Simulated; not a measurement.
The numbers below are computed, except where a source is named.
All-electron atom: the sulfur ion S3+ in [Ne] 3s2 3p1.

Code: a radial shooting solver on a logarithmic mesh with Libxc functionals. Model: Dirac Kohn-Sham, LDA (Slater exchange, Perdew-Wang correlation), spin-unpolarised, spherical densities, finite nucleus; open shells are shared between the two j in proportion to 2j + 1; Fermi nuclear charge, rms radius 3.2611 fm.

Energy parts (eV):
part                      energy
total                 -10757.194
kinetic                10798.308
electron-nucleus      -25167.051
Hartree                 4239.998
exchange-correlation    -628.449

Orbitals (lengths in bohr, moments of r in powers of bohr):
orbital      occ.  eigenvalue (eV)   <1/r>
1s1/2           2        -2440.175   15.62
2s1/2           2        -252.4029   3.065
2p1/2           2        -199.1370   2.979
2p3/2           4        -197.8675   2.959
3s1/2           2         -52.2800  0.9135
3p1/2    0.333333         -40.5035  0.8206
3p3/2    0.666667         -40.3668  0.8174
3d3/2           0         -24.1974  0.6164
3d5/2           0         -24.1899  0.6160
4s1/2           0         -18.9931  0.4003
4p1/2           0         -15.5161  0.3595
4p3/2           0         -15.4802  0.3585
4f5/2           0          -8.9465  0.2434
4f7/2           0          -8.9462  0.2433

The highest occupied level is 3p3/2 at -40.367 eV. The density falls to 0.001 e/bohr^3 at r = 3.10 bohr. Summed over all electrons, <r^2> = 10.50 bohr^2, which gives a Langevin (diamagnetic) susceptibility term of -8.31 x 10^-6 cm^3/mol. For comparison, the ionisation energy in NIST's Atomic Spectra Database is 47.22 eV (semi-empirical). In exact Kohn-Sham theory the highest level is minus the ionisation energy, but local and semilocal functionals leave it too shallow, through self-interaction and a potential that decays too fast; potentials with the right tail come closer.

Beside tabulated values, note that spin-unpolarised runs miss the spin-polarisation part of the exchange energy of open shells.

Time and hardware: the calculation behind this took 0.11 s of wall time on one thread (processor not recorded).
